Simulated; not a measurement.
## Energy profile

The step: CH₇NSi ([CH3][SiH2][NH2]) + H₂O → CH₆OSi ([CH3][SiH2][OH]) + NH₃; bonds formed: Si1–O7, N2–H6; bonds broken: Si1–N2, H6–O7 (atoms numbered as in the saddle structure below).

```
13
angstrom
Si -0.6226 0.0707 0.2238
N 0.4671 -1.3844 0.7280
H -1.9283 -0.3023 -0.3920
H -1.1156 0.3302 1.6425
C 0.2234 1.6994 -0.1258
H 0.5957 -1.4637 -0.4628
O 0.2546 -0.7185 -1.4583
H -0.0317 -2.1223 1.2087
H 1.2813 -1.1347 1.2759
H 1.2263 1.6896 0.3150
H -0.3259 2.5169 0.3466
H 0.3350 1.8825 -1.1934
H -0.3592 -1.0636 -2.1084
```

Electronic energies by CCSD(T) at an estimated basis limit (MP2 extrapolated from triple and quadruple zeta, plus CCSD(T) − MP2 in triple zeta), on PBE0-D4/def2-TZVP structures; CH9NOSi, singlet; no counterpoise correction. Computed with an electronic-structure code (basis: def2-TZVPP and def2-QZVPP); correlated methods freeze the cores. Extrapolation: Hartree–Fock as exp(−7.88 √X), correlation as X^−2.97.

Question: Give the profile in eV, counted from the separated reactants. (To be estimated.)

Answer: The calculation gives:
```tsv
point	eV
separated: CH7NSi (linked as [CH3][SiH2][NH2]; Si1, N2, H3, H4, C5, H8, H9, H10, H11, H12; singlet) + H2O (H6, O7, H13; singlet)	0.000
start structure	-0.257
saddle	0.982
end structure	-0.603
separated: CH6OSi (linked as [CH3][SiH2][OH]; Si1, H3, H4, C5, O7, H10, H11, H12, H13; singlet) + NH3 (N2, H6, H8, H9; singlet)	-0.460
```

T1 diagnostic: at most 0.011.

The step is the kind of ligand exchange by which a precursor binds to a hydroxyl group, or is hydrolysed, in atomic layer deposition of oxides.

For scale, one of the runs: CCSD(T)/def2-TZVPP, 261 basis functions, launched by `dft run in.yaml --threads 4 --pin off --events-out ev --progress --plain --max-ram 9574MiB`. The run took 2.8 min on 4 CPU threads of an Arm Neoverse V1 (shared host), with 6.3 GiB of host memory at its peak.
